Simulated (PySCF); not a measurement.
The PySCF input:
```python
from pyscf import gto, scf, mcscf
import numpy

mol = gto.M(
    atom='''
Si   -1.05826764    0.09678777    0.22000604
P     1.09945977   -0.07715081   -0.33815421
H    -1.78664864   -0.87305321   -0.59632582
H    -1.46920302    1.46352861   -0.09729460
H    -1.30963320   -0.17191890    1.63805364
H     1.31318546   -1.27594592    0.31720495
H     1.57614985    0.65962276    0.73059051
''',
    basis='def2-svp',
    verbose=4,
)

mf = scf.RHF(mol)
mf.kernel()
mc = mcscf.CASSCF(mf, 6, 6)
mc.kernel()
occ = numpy.linalg.eigvalsh(mc.fcisolver.make_rdm1(mc.ci, mc.ncas, mc.nelecas))[::-1]
ss = mc.fcisolver.spin_square(mc.ci, mc.ncas, mc.nelecas)[0]
print('natural occupations', occ.round(4), ' <S^2>', round(ss, 4))
```

Problem. What total energy does CASSCF(6,6)/def2-SVP (PySCF) give?

Solution. -632.4136 Eh

Problem. Give the nuclear repulsion energy at the level CASSCF(6,6)/def2-SVP.

Solution. 91.4738 Eh

Problem. Predict the number of basis functions from CASSCF(6,6)/def2-SVP.

Solution. 61

Problem. Estimate the SCF-reference HOMO-LUMO gap that CASSCF(6,6)/def2-SVP returns for this input.

Solution. 14.26 eV

Problem. What natural occupations of the active orbitals does CASSCF(6,6)/def2-SVP give?

Solution. 1.99, 1.99, 1.96, 0.03, 0.03, 0.01

Problem. Predict the SCF-reference HOMO energy from CASSCF(6,6)/def2-SVP.

Solution. -10.01 eV
